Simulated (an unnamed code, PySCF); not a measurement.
Reaction (SMILES): CCCCC=O -> C[CH]CCC=O + H atom (the C-H bond at the site shown breaks; other sites are not compared here)
Structures are relaxed separately at B3LYP-D3(BJ)/def2-TZVP in the unnamed code, one conformer each, not searched for the lowest. Frequencies are from the unnamed code or PySCF.

Property: bond dissociation energy (enthalpy at 298 K, with B3LYP-D3(BJ) rigid-rotor harmonic-oscillator terms), in kcal/mol. Valence correlation only, unless marked. UHF or UKS for open shells. No spin-orbit coupling. No relativistic terms. CBS marks a two-point X^-3 extrapolation of the correlation energy; Hartree-Fock from the larger set. The bracket is a focal-point correction in the basis named.

```csv
level,program,bond dissociation energy (kcal/mol)
PBE-D4/def2-TZVPD,unnamed code + dftd4,93.7
r2SCAN/def2-TZVPD,unnamed code,___
PBE0-D4/def2-TZVPD,unnamed code + dftd4,94.3
PBE0/def2-TZVP,unnamed code,94.2
BHLYP-D4/def2-TZVPD,unnamed code + dftd4,___
SCS-MP2/STO-3G,unnamed code,126.7
"RI-MP2/CBS(cc-pVTZ,cc-pVQZ)+[CCSD(T)-MP2]/cc-pVTZ",unnamed code,___
```

Task: What belongs in the gaps?

Result: 
- r2SCAN/def2-TZVPD, bond dissociation energy (kcal/mol): 92.5
- BHLYP-D4/def2-TZVPD, bond dissociation energy (kcal/mol): 95.3
- RI-MP2/CBS(cc-pVTZ,cc-pVQZ)+[CCSD(T)-MP2]/cc-pVTZ, bond dissociation energy (kcal/mol): 99.9
